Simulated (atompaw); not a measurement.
## titanium PAW (atompaw): all-electron and pseudo phase curves

| Quantity | Value |
| --- | --- |
| Element | Ti |
| Generator | atompaw 4.2.0.5 |
| Type | PAW |
| Functional | PBE |
| Relativity | scalar-relativistic |
| Frozen core | [Ne] |
| Valence charge | 12 |
| Reference configuration | 3s2 3p6 3d3 4s1 4p0 |
| Partial waves | 3s (bound): rc 1.55 bohr; 4s (bound): rc 2.40 bohr; 3p (bound): rc 1.60 bohr; 4p (bound, empty): rc 2.40 bohr; 3d (bound): rc 2.40 bohr; 3d channel at 5 Ry: rc 2.40 bohr |
| Local potential | bessel scheme, radius 2.05 bohr |
| Core correction | smooth core density matched at 1.60 bohr |
| Augmentation charge | sinc compensation charge, radius 2.30 bohr; PAW radius 2.40 bohr; waves and projectors: custom rrkj vanderbiltortho |

The phase is arctan(r·u′/u) with u = r·R(r), unwrapped; energies in Ry, scanned from -6 to 5 Ry. A pole is an energy at which the radial function vanishes at the test radius. The pseudo phase is shifted by a multiple of π to meet the all-electron one at the reference energy, and phase errors are pseudo minus all-electron; the curves can meet again beyond the range given. Levels narrower than the energy grid can be missing from the lists of poles.

| channel | radius (bohr) | reference energy (Ry) | poles, all-electron | poles, pseudo | unbroken range about the reference energy with phases within 0.05 rad | phase error 1 Ry above the reference energy (rad) |
| --- | --- | --- | --- | --- | --- | --- |
| s | 2.40 | -0.27 | -4.30, 3.49 | -4.30, 3.12 | below 4.1 | -0.017 |
| p | 2.40 | -0.08 | -2.50, 4.49 | -2.50, 4.30 | the whole range | -0.009 |
| d | 2.40 | -0.14 | 0.31 | 0.79 | -0.2 to 0.0 | +0.202 |

Phases in the p channel:

```csv
E (Ry),all-electron,pseudo
-6.00,1.388,1.387
-5.52,1.378,1.377
-5.04,1.366,1.365
-4.56,1.351,1.350
-4.08,1.330,1.329
-3.60,1.296,1.295
-3.12,1.206,1.205
-2.64,-1.210,-1.210
-2.16,-1.740,-1.740
-1.68,-1.815,-1.816
-1.20,-1.873,-1.873
-0.72,-1.941,-1.942
-0.24,-2.042,-2.042
0.24,-2.222,-2.222
0.72,-2.609,-2.613
1.20,-3.393,-3.411
1.68,-4.055,-4.073
2.16,-4.351,-4.366
2.64,-4.496,-4.509
3.12,-4.582,-4.594
3.60,-4.639,-4.652
4.08,-4.682,-4.695
4.56,-4.718,-4.732
```

Timing: the atompaw run behind this needed 19 s of wall time on one thread (processor not recorded).
